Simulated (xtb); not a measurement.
H4As2F4Ga2, singlet, geometry from GFN2-xTB (such geometries of metal compounds can be far from the true shape). Base run: GFN2-xTB (xtb 6.7.1).

Geometry (Å):
```xyz
12

Ga     1.2653     1.1731     0.5415
Ga    -0.9608    -1.0896    -0.4109
As     0.3220     3.3306     0.0744
H     -0.2228     3.3637     1.4817
H     -0.9098     2.6147    -0.3857
F      2.7389     0.4141     1.1768
F      0.7215    -0.1148    -1.0686
As    -0.8460    -3.4743    -0.4183
H     -1.5521    -3.4768     0.9149
H      0.4726    -3.3599     0.2891
F     -0.1981    -0.1482     1.2737
F     -2.1441     0.1837    -0.8264
```
Charge 0, spin multiplicity 1.
All else is at xtb's defaults.
Base energy -28.46157 Eh.

Variants of this job, named by their change:

| change | ΔE vs base (kcal/mol) | HOMO-LUMO gap (eV) | dipole (D) | SCF cycles |
|---|---|---|---|---|
| base | 0.000 | 4.44 | 1.84 | 13 |
| etemp = 5000 | -0.457 | 4.44 | 1.84 | 13 |
| alpb = acetonitrile | -14.85 | 4.49 | 2.07 | 13 |
| etemp = 10000 | -18.79 | 4.51 | 1.65 | 14 |
| acc = 30 | 0.000 | 4.44 | 1.84 | 9 |
| acc = 1000 | 0.003 | 4.44 | 1.84 | 7 |
| acc = 0.0001 | 0.000 | 4.44 | 1.84 | 20 |

ALPB and GBSA are two models with their own fitted parameters for each solvent, which aren't always the measured dielectric constant.
